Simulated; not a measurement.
Calculated with an electronic-structure code (gas phase, PBE0-D4/def2-TZVP geometries, no zero-point term in ΔE). CCSD(T)/CBS adds triple-zeta CCSD(T) − MP2 to the extrapolated MP2 energy (def2 sets, frozen cores). This one scheme is used for every species. Functionals use def2-TZVPP. HSE06 is defined as in plane-wave codes. Each species was taken in one conformer, which may not be the lowest.

`OBB(O)F` + `C=N` → `C=NB(O)F` + `BO`  (cleavage of the B–B bond)

(1) Is it downhill or uphill in electronic energy at CCSD(T)/CBS, and by how much? (An estimate is asked.)

(2) What do these levels give: LDA (SPW92), BLYP-D4, r2SCAN0-D4, HSE06-D4, CAM-B3LYP-D4, B2PLYP, r2SCANh, LC-ωPBE, HF/def2-SVP, CCSD/def2-TZVPP, SCS-MP2/def2-QZVPP, CCSD/CBS(def2)? (An estimate is asked.)

Largest T1 diagnostic among the species: 0.014.

Results:

(1) Computed: Downhill: ΔE = -19.3 kcal/mol.

(2) The calculation gave: LDA (SPW92) -20.6, BLYP-D4 -20.7, r2SCAN0-D4 -21.5, HSE06-D4 -20.0, CAM-B3LYP-D4 -21.2, B2PLYP -20.9, r2SCANh -21.2, LC-ωPBE -19.3, HF/def2-SVP -24.7, CCSD/def2-TZVPP -19.6, SCS-MP2/def2-QZVPP -20.7, CCSD/CBS(def2) -19.6 kcal/mol.

From PBE to PBE0 (25 % exact exchange), in def2-TZVPP and without D4, ΔE moves by −0.8 kcal/mol. Leaving LDA and LC-ωPBE aside and taking each functional with its dispersion term where it has one, the values, not all of them listed here, spread over 3.0 kcal/mol, from BHLYP-D4 to PBE-D4. LDA lies −1.6 kcal/mol from PBE without D4. At CCSD(T), def2-SVP lies −1.8 kcal/mol from the extrapolated value and def2-TZVPP +0.1 kcal/mol.

Wall times of runs on species here (5 to 8 atoms): HSE06-D4/def2-TZVPP single point, 0.86 s; CAM-B3LYP-D4/def2-TZVPP single point (4 runs), 0.75 to 3.1 s each; r2SCAN0-D4/def2-TZVPP single point (4 runs), 1.3 to 4.6 s each; PBE0-D4/def2-TZVP vibrational analysis (4 runs), 11 s to 1.8 min each. They ran on 2 threads of Arm Neoverse V1 or Intel Xeon Platinum 8581C (where recorded). Some hosts were shared, and the program was a development build.
